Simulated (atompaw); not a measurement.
**Pseudopotential generation for promethium: PAW (atompaw), PBE, scalar-relativistic.**

promethium, PAW, made with atompaw 4.2.0.5 (PBE, scalar-relativistic). Core [Kr] 4d10, reference 4f5 5s2 5p6 5d0 6s2 6p0. Waves: 5s (bound): rc 1.85 bohr; 6s (bound): rc 2.70 bohr; 5p (bound): rc 2.20 bohr; 6p (bound, empty): rc 2.65 bohr; 5d (bound, empty): rc 3.00 bohr; 5d channel at 1.05 Ry: rc 3.00 bohr; 4f (bound): rc 0.80 bohr; 4f channel at 0.95 Ry: rc 0.80 bohr. Local part: troulliermartins scheme with l = 4 at 0.5 Ry, radius 1.95 bohr. Core correction: smooth core density matched at 2.35 bohr. Augmentation charge: besselshape compensation charge, radius 2.90 bohr; PAW radius 3.00 bohr; waves and projectors: custom rrkj vanderbiltortho.

Question: Does the generator finish with these settings?

Answer: No. atompaw 4.2.0.5 stopped with "atompaw: The overlap operator has at least one negative eigenvalue!": the overlap operator built from these waves and projectors is not positive definite.

The atompaw run behind this lasted 39 s of wall time on one thread (processor not recorded).
